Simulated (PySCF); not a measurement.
## Quadrupole couplings in In(PMe2H)F3, C$_{2}$H$_{7}$F$_{3}$InP

Cartesian coordinates in Å; atom numbers follow the order of the lines, from 1:
```xyz
14

In   -0.716    0.014   -2.119
P    -0.581   -0.055    0.480
C     0.477   -1.470    0.912
C     0.357    1.441    0.918
H    -1.662   -0.099    1.397
H    -0.068   -2.409    0.746
H     0.826   -1.416    1.953
H     1.324   -1.419    0.212
H     1.226    1.453    0.243
H    -0.259    2.331    0.722
H     0.677    1.434    1.969
F     1.256   -0.054   -1.790
F    -1.339    1.781   -2.690
F    -1.536   -1.576   -2.910
```

Method: field gradients with picture change at PBE0/pcSseg-1 (x2c-TZVPall-2c with s functions decontracted on In, pcSseg-1 with s functions decontracted on P), 2c X2C, spin–orbit coupling included (SNSO), isolated molecule, Gaussian nuclear model, PBE0-D3(BJ)/def2-SVP geometry; PySCF 2.14 with density-fitted X2C routines.

Quadrupole moments (barn): 115In 0.77.

Q: Give Vzz, the asymmetry η and eQq/h.

A: 
| nucleus | atoms | Vzz (au) | η | eQq/h (MHz) |
| --- | --- | --- | --- | --- |
| 115In | In1 | 1.809 | 0.22 | 327.3 |

Q: What do the heavy atoms' gradients become without picture change?

A: 
```
atoms  with picture change  without
  In1                1.809    2.005
```

Vzz in au. Without picture change the untransformed operator acts on decoupled orbitals, whose amplitude near the nucleus is too large.

Run time: the PySCF run behind this (14 atoms in its input) needed 4.6 min of wall time on one thread of Arm Neoverse V1, with a peak memory of 1.7 GiB. The host was shared, so the time is rough.
